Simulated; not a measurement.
Consider the formal exchange of groups at a C–C bond: `CCCCCCCCCC#N` + CH₄ → `CCCCCCCC#N` + `CCC`.

Gas-phase electronic energies from the program, PBE0-D4/def2-TZVP geometries. CCSD(T)/CBS is the MP2 limit (def2-TZVPP, def2-QZVPP) plus CCSD(T) − MP2 in def2-TZVPP, frozen cores. This one scheme is used for every species. Functionals use def2-TZVPP. Each species was taken in one conformer, which may not be the lowest.

| level | ΔE (eV) |
| --- | --- |
| PBE | -0.25 |
| SCS-MP2/def2-QZVPP | -0.13 |

Question: What does CCSD(T)/CBS give? (Best estimate.)

Answer: the program gave: -0.10 eV. The listed levels differ from it by -0.15, -0.03 eV.

Largest T1 diagnostic among the species: 0.010.

In def2-TZVPP, CCSD(T) changes the Hartree–Fock value by +0.31 eV (the triples alone add +0.05 eV) and MP2 changes it by +0.35 eV. The D4 term adds +0.21 eV with B3LYP and +0.13 eV with PBE0; it sums over pairs of atoms, weighted by their polarisabilities, and B3LYP, whose exchange is more repulsive, gets the larger term.

B3LYP here is the variant with VWN-RPA as its local correlation; programs differ in this.

CCSD(T)/CBS has its own doubt, a few kJ/mol and more with outer-core shells, so smaller differences from it don't rank the levels.

Wall-clock times of runs on species here (5 to 30 atoms): CCSD(T)/def2-QZVPP single point, 4.8 s on 2 threads; CCSD(T)/def2-TZVPP single point (4 runs), 0.55 s to 11 min each on 2 to 5 threads, plus one NVIDIA H100 GPU for 2 of the runs. The processor was AMD EPYC 7R13 (where recorded). Some hosts and some GPUs were shared, and the program was a development build.
